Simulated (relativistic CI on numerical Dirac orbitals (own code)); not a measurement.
Radial Dirac CI calculation of Po76+.

Command:

```sh
python run_levels.py task.json out
```

Input:

```
atom Po  Z=84  charge=76  electrons=8
nucleus A=209  rms_radius_fm=5.5628
hamiltonian dirac-coulomb  breit=on  qed=on  c_scale=1
orbitals kli  potential=per-configuration
slater_scale 1
correlation none
mixing on
grid step=0.0125 r_max=2
scf mixing=0.4 start=green max_iterations=150 tolerance=2e-08 node_fill=0.05
configurations
  [He] 2s2 2p4
  [He] 2s 2p5
end
```

Output:

```
SCF 1: [He] 2s2 2p4
 iter      energy (Ha)   residual   last orbital (Ha)
    1    -13114.534301   3.52e+00   -887.74405
    2    -13121.430730   2.11e+00   -847.71747
    3    -13125.225613   2.90e-02   -790.16380
    4    -13125.225999   3.01e-03   -790.46888
    5    -13125.226091   2.08e-05   -790.39400
    6    -13125.226092   3.09e-06   -790.39459
    7    -13125.226092   1.63e-08   -790.39451
SCF 2: [He] 2s 2p5
 iter      energy (Ha)   residual   last orbital (Ha)
    1    -13031.478768   3.59e+00   -887.74405
    2    -13038.879850   2.14e+00   -846.95793
    3    -13042.936385   2.93e-02   -788.45676
    4    -13042.937326   3.41e-03   -788.74342
    5    -13042.937406   2.18e-05   -788.66249
    6    -13042.937406   3.16e-06   -788.66288
    7    -13042.937406   7.68e-08   -788.66281
    8    -13042.937406   1.49e-09   -788.66281
orbital energies (Ha): 1s -3733.9497  2s -902.4514  2p1/2 -886.0995  2p3/2 -790.3945
configuration averages (Ha): Dirac-Coulomb, Breit, QED
  2s2 2p4                     -13125.226092   16.458673   17.317878
  2s 2p5                      -13042.937406   16.749647   16.315291
levels: no., configuration, term, J, E (cm-1), weight
   1 2s2 2p4                3P   2                0.0  0.68
   2 2s2 2p4                1S   0           613300.3  0.66
   3 2s2 2p4                3P   1         20469946.3  1.00
   4 2s2 2p4                1D   2         20619021.7  0.68
   5 2s 2p5                 3P*  2         24515247.1  1.00
   6 2s 2p5                 1P*  1         25343551.6  0.64
   7 2s2 2p4                3P   0         41430124.3  0.66
   8 2s 2p5                 3P*  0         45116855.9  1.00
   9 2s 2p5                 3P*  1         45454520.4  0.64
lowest total energy -13154.189947 Ha
end: converged
```
